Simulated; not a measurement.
Program: an electronic-structure code.

Input file:

```yaml
crystal:
  periodic: [false, false, false]
  atoms:
    - { symbol: B, position_ang: [0.085566, 0.076052, 0.055702] }
    - { symbol: "N", position_ang: [0.018954, -0.147287, 1.446149] }
    - { symbol: H, position_ang: [-0.851074, -0.106716, 1.953287] }
    - { symbol: H, position_ang: [0.82621, -0.344932, 2.018546] }
    - { symbol: "N", position_ang: [1.267898, 0.040911, -0.711551] }
    - { symbol: H, position_ang: [2.17906, -0.155066, -0.324613] }
    - { symbol: H, position_ang: [1.264587, 0.204069, -1.706077] }
    - { symbol: Cl, position_ang: [-1.457101, 0.432971, -0.806442] }
basis:
  gaussian: { orbitals: "6-31G*" }
hamiltonian:
  xc: r2scan
md:
  timestep: 0.5
  n_steps: 25
  ensemble: nve
  temperature: 3000.0
  initial_velocities: maxwell_boltzmann
  seed: 797342
  temperature_schedule: [{ n_steps: 10, end_temperature: 100.0 }]
```

Command:

```bash
$ dft run input.yaml --threads 1 --pin off --max-ram 2048MiB --backend cpu --events-out ev --progress --plain --runs-dir out
```

What happens when this is run?

The program refused the input.

```
Error: invalid value for `md.temperature_schedule`: only applies to ensemble: nvt_langevin, nvt_nose_hoover or npt_langevin, whose set-point it moves — drop it or switch ensemble
```

The r2SCAN/6-31G* dynamics run behind this (8 atoms in its input) lasted 0.02 s of wall time on one thread of Intel Xeon 6975P-C (Granite Rapids). The host was shared, so the time is rough. The program was a development build.
